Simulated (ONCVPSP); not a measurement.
# uranium (U), ONCV: configuration errors across variants

```
Element                 : U
Generator               : ONCVPSP 4.0.1
Type                    : optimised norm-conserving Vanderbilt (ONCV)
Functional              : PBE
Relativity              : scalar-relativistic
Frozen core             : [Xe] 4f14 5d10
Valence charge          : 14
Reference configuration : 5f3 6s2 6p6 6d1 (charge +2)
Partial waves           : 6s: rc 1.75 bohr, ncon 5, nbas 9, qcut 2.9 1/bohr, 3 projectors, debl 2 Ha; 6p: rc 1.85 bohr, ncon 4, nbas 7, qcut 5.2 1/bohr, 2 projectors, debl 0.9 Ha; 6d: rc 2.60 bohr, ncon 4, nbas 8, qcut 3.2 1/bohr, 3 projectors, debl 2.7 Ha; 5f: rc 1.95 bohr, ncon 3, nbas 7, qcut 8.2 1/bohr, 2 projectors, debl 3.4 Ha
Local potential         : polynomial inside 1.15 bohr (lpopt 5, dvloc0 1 Ha)
Core correction         : Teter function, fcfact 3.5, rcfact 1.55
```

In the s channel the program set the typed energies aside and used -2.240, 0.250, 2.250 Ha. In the p channel the program set the typed energies aside and used -1.333, 0.250 Ha.

All-electron excitation energies from the reference (eV): (1) 5f3 6s2 6p6 6d1 7s2 -18.754; (2) 5f3 6s2 6p6 6d1 7s1 -12.048; (3) 5f3 6s2 6p6 6d0 18.146; (4) 5f3 6s2 6p6 6d1.5 7s1.5 -17.783.

A true bound ghost makes a file unfit for plane-wave use even where its test errors are small: the radial tests pick states by their node count and pass the ghost by.

Errors AE − PS in meV (a dash: test not solved or not reliable):

```csv
change,(1),(2),(3),(4),bound ghosts,GHOST(+) flags above zero
base,-0.6,+1.8,-25,+1.5,"p, s","s, d"
"all radii but the core radius scaled by about 0.79 (s 1.38, p 1.46, d 2.04, f 1.54 bohr); local potential polynomial inside 0.90 bohr (lpopt 5, dvloc0 1 Ha)",+1.2,+2.4,-25,+1.4,"s, p","s, p, d, f"
"all radii but the core radius scaled by about 0.84 (s 1.48, p 1.56, d 2.18, f 1.64 bohr); local potential polynomial inside 0.96 bohr (lpopt 5, dvloc0 1 Ha)",+1.4,+2.5,–,+1.8,"s, p","s, d, f"
"all radii but the core radius scaled by about 0.93 (s 1.62, p 1.72, d 2.40, f 1.80 bohr); local potential polynomial inside 1.06 bohr (lpopt 5, dvloc0 1 Ha)",+0.8,+2.3,-25,+1.7,"s, p, f",d
"all radii but the core radius scaled by about 1.07 (s 1.88, p 1.98, d 2.78, f 2.08 bohr); local potential polynomial inside 1.24 bohr (lpopt 5, dvloc0 1 Ha)",-1.3,+1.5,-24,+1.5,none,"s, p, d"
"all radii but the core radius scaled by about 1.16 (s 2.02, p 2.14, d 3.00, f 2.26 bohr); local potential polynomial inside 1.32 bohr (lpopt 5, dvloc0 1 Ha)",-3.5,+0.7,-23,+0.6,none,"s, p, d"
"all radii but the core radius scaled by about 1.24 (s 2.18, p 2.30, d 3.24, f 2.42 bohr); local potential polynomial inside 1.44 bohr (lpopt 5, dvloc0 1 Ha)",-5.9,-0.2,-19,-0.4,none,"s, p"
```

Give the same row for: all radii but the core radius scaled by about 1.30 (s 2.28, p 2.40, d 3.38, f 2.54 bohr); local potential polynomial inside 1.50 bohr (lpopt 5, dvloc0 1 Ha).

-7.9, -1.0, -16, -1.2; bound ghosts: none; GHOST(+) flags above zero: s, p, d.

Run times: 7 timed runs behind this took 5.6 to 6.6 s of wall time each (median 5.9 s), on one thread (processor not recorded).
